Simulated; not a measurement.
All-electron atom: the actinium ion Ac31+ in [Kr] 4d10 4f12 (the NIST ground configuration).

Calculated with a radial shooting solver on a logarithmic mesh with Libxc functionals: scalar-relativistic Kohn-Sham, PBEsol, spin-polarised, spherical densities, finite nucleus; open shells are filled with parallel spins first (spin-orbit coupling, left out, can overturn this in heavy ions); Fermi nuclear charge, rms radius 5.6697 fm.

Energy parts (hartree):
total: -25226.4660
kinetic: 29308.6296
electron-nucleus: -61472.8197
Hartree: 7339.3934
exchange-correlation: -401.6693

Orbitals (lengths in bohr, moments of r in powers of bohr; r(max) is where P^2 peaks):
\begin{tabular}{lrrr}
orbital & occ. & eigenvalue (hartree) & r(max) \\ \hline
1s down & 1 & -3966.107 & 0.008621 \\
1s up & 1 & -3966.107 & 0.008621 \\
2s up & 1 & -760.7916 & 0.05081 \\
2s down & 1 & -760.7874 & 0.05081 \\
2p up & 3 & -645.0183 & 0.04302 \\
2p down & 3 & -645.0147 & 0.04302 \\
3s up & 1 & -215.2788 & 0.1434 \\
3s down & 1 & -215.1904 & 0.1434 \\
3p up & 3 & -182.8012 & 0.1453 \\
3p down & 3 & -182.7090 & 0.1453 \\
3d up & 5 & -153.1823 & 0.1185 \\
3d down & 5 & -153.1104 & 0.1185 \\
4s up & 1 & -77.73688 & 0.3179 \\
4s down & 1 & -77.60693 & 0.3179 \\
4p up & 3 & -66.87273 & 0.3370 \\
4p down & 3 & -66.75059 & 0.3371 \\
4d up & 5 & -55.51813 & 0.3384 \\
4d down & 5 & -55.39772 & 0.3385 \\
4f up & 7 & -43.49107 & 0.2912 \\
4f down & 5 & -43.35603 & 0.2915 \\
5s up & 0 & -38.15182 & 0.6260 \\
5s down & 0 & -38.08998 & 0.6265 \\
5p up & 0 & -34.03042 & 0.6740 \\
5p down & 0 & -33.97678 & 0.6747 \\
\end{tabular}

The highest occupied level is 4f down at -1179.8 eV. Summed over all electrons, <r^2> = 4.841 bohr^2, which gives a Langevin (diamagnetic) susceptibility term of -3.83 x 10^-6 cm^3/mol. The electron density at the nucleus is 5.293e+06 e/bohr^3 (large components only). For comparison, the ionisation energy in NIST's Atomic Spectra Database is 1170 eV (theoretical). In exact Kohn-Sham theory the highest level is minus the ionisation energy, but local and semilocal functionals leave it too shallow, through self-interaction and a potential that decays too fast; potentials with the right tail come closer. The density falls to 0.001 e/bohr^3 at r = 1.14 bohr. The spin density at the nucleus is -28.42 e/bohr^3 (1s 0.06, 2s -6.34, 3s -49.99, 4s 27.85). Spin moment in Bohr magnetons: 2.

The run behind this took 0.19 s (wall time) on one thread (processor not recorded).
